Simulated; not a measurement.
Neutral lanthanum, 57 electrons, occupied as [Xe] 5d1 6s2.

Method: Dirac Kohn-Sham, PBEsol, spin-unpolarised, spherical densities, point nucleus; open shells fill j = l - 1/2 first; computed with a radial shooting solver on a logarithmic mesh with Libxc functionals.

Energy parts (eV):
| part | energy |
|---|---|
| total | -231139.68 |
| kinetic | 247357.54 |
| electron-nucleus | -562457.40 |
| Hartree | 89417.73 |
| exchange-correlation | -5457.55 |

Orbitals (lengths in bohr, moments of r in powers of bohr; <r^-3> diverges for s and p1/2; r(max) is where P^2 peaks):
orbital  occ.  eigenvalue (eV)   <1/r>  <r^-3>   r(max)      <r^2>
1s1/2       2        -38701.76   62.00       -  0.01608  0.0008541
2s1/2       2        -6158.691   14.59       -  0.09112    0.01357
2p1/2       2        -5808.812   14.57       -  0.06951   0.009964
2p3/2       4        -5395.970   13.25    6678  0.07467    0.01123
3s1/2       2        -1317.026   5.251       -   0.2607    0.09294
3p1/2       2        -1169.508   5.164       -   0.2473    0.08776
3p3/2       4        -1089.062   4.835    1335   0.2586    0.09541
3d3/2       4        -830.5062   4.699   217.9   0.2082    0.07850
3d5/2       6        -813.2889   4.615   198.9   0.2114    0.08068
4s1/2       2        -265.7358   2.172       -   0.6087     0.4833
4p1/2       2        -211.4712   2.068       -   0.6191     0.5179
4p3/2       4        -194.3116   1.961   285.6   0.6434     0.5601
4d3/2       4        -105.3456   1.741   38.44   0.6676     0.6743
4d5/2       6        -102.3680   1.715   34.76   0.6755     0.6914
5s1/2       2         -38.8457  0.8546       -    1.408      2.723
5p1/2       2         -24.0970  0.7535       -    1.541      3.468
5p3/2       4         -21.5714  0.7150   41.69    1.607      3.801
6s1/2       2          -3.6902  0.2857       -    3.812      21.93
5d3/2       1          -3.1844  0.4457   2.486    2.201      10.61
5d5/2       0          -2.9969  0.4357   2.194    2.240      11.12

The highest occupied level is 5d3/2 at -3.184 eV. The density falls to 0.001 e/bohr^3 at r = 5.48 bohr. Summed over all electrons, <r^2> = 94.78 bohr^2, which gives a Langevin (diamagnetic) susceptibility term of -75.1 x 10^-6 cm^3/mol. For comparison, the ionisation energy in NIST's Atomic Spectra Database is 5.577 eV (measured). In exact Kohn-Sham theory the highest level is minus the ionisation energy, but local and semilocal functionals leave it too shallow, through self-interaction and a potential that decays too fast; potentials with the right tail come closer.

Beside tabulated values, note that spin-unpolarised runs miss the spin-polarisation part of the exchange energy of open shells.

Timing: the calculation behind this took 0.21 s (wall time) on one thread (processor not recorded).
